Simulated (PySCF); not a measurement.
Delta-SCF ions had no search for a lower state. Excitations are Tamm–Dancoff values on a coarser integration grid. The basis has no diffuse functions, so Rydberg states are missing or too high.

# C13H8O with the pieces (SMILES) O=C1c2ccccc2-c2ccccc21 (charge 0, multiplicity 1)

Computed with PBE0-D3(BJ)/def2-SVP in PySCF 2.14.0.

HOMO: -6.74 eV
dipole moment: 3.23 D
LUMO: -2.37 eV
HOMO–LUMO gap: 4.37 eV
S1 excitation (TDA): 3.23 eV
S1 oscillator strength: 0.000
T1 excitation (TDA): 2.70 eV
S1–T1 gap (TDA): 0.52 eV
vertical ionisation energy (Delta-SCF): 8.28 eV
total energy: -574.3881 Ha
cost: about 20 core-minutes (a rough figure)

Bonded distances (Å): O1–C2 1.207, C2–C3 1.497, C2–C14 1.497, C3–C4 1.385, C3–C8 1.407, C4–C5 1.399, C4–H15 1.093, C5–C6 1.396, C5–H16 1.092, C6–C7 1.401, C6–H17 1.093, C7–C8 1.389, C7–H18 1.092, C8–C9 1.479, C9–C10 1.389, C9–C14 1.407, C10–C11 1.401, C10–H19 1.092, C11–C12 1.396, C11–H20 1.093, C12–C13 1.399, C12–H21 1.092, C13–C14 1.385, C13–H22 1.093. Bond angles (°): O1–C2–C3 127.6, O1–C2–C14 127.6, C3–C2–C14 104.8, C2–C3–C4 129.1, C2–C3–C8 109.1, C4–C3–C8 121.8, C3–C4–C5 118.2, C3–C4–H15 120.0, C5–C4–H15 121.8, C4–C5–C6 120.3, C4–C5–H16 120.0, C6–C5–H16 119.7, C5–C6–C7 121.3, C5–C6–H17 119.4, C7–C6–H17 119.3, C6–C7–C8 118.4, C6–C7–H18 120.3, C8–C7–H18 121.3, C3–C8–C7 120.0, C3–C8–C9 108.5, C7–C8–C9 131.5, C8–C9–C10 131.5, C8–C9–C14 108.5, C10–C9–C14 120.0, C9–C10–C11 118.4, C9–C10–H19 121.3, C11–C10–H19 120.3, C10–C11–C12 121.3, C10–C11–H20 119.3, C12–C11–H20 119.4, C11–C12–C13 120.3, C11–C12–H21 119.7, C13–C12–H21 120.0, C12–C13–C14 118.2, C12–C13–H22 121.8, C14–C13–H22 120.0, C2–C14–C9 109.1, C2–C14–C13 129.1, C9–C14–C13 121.8.
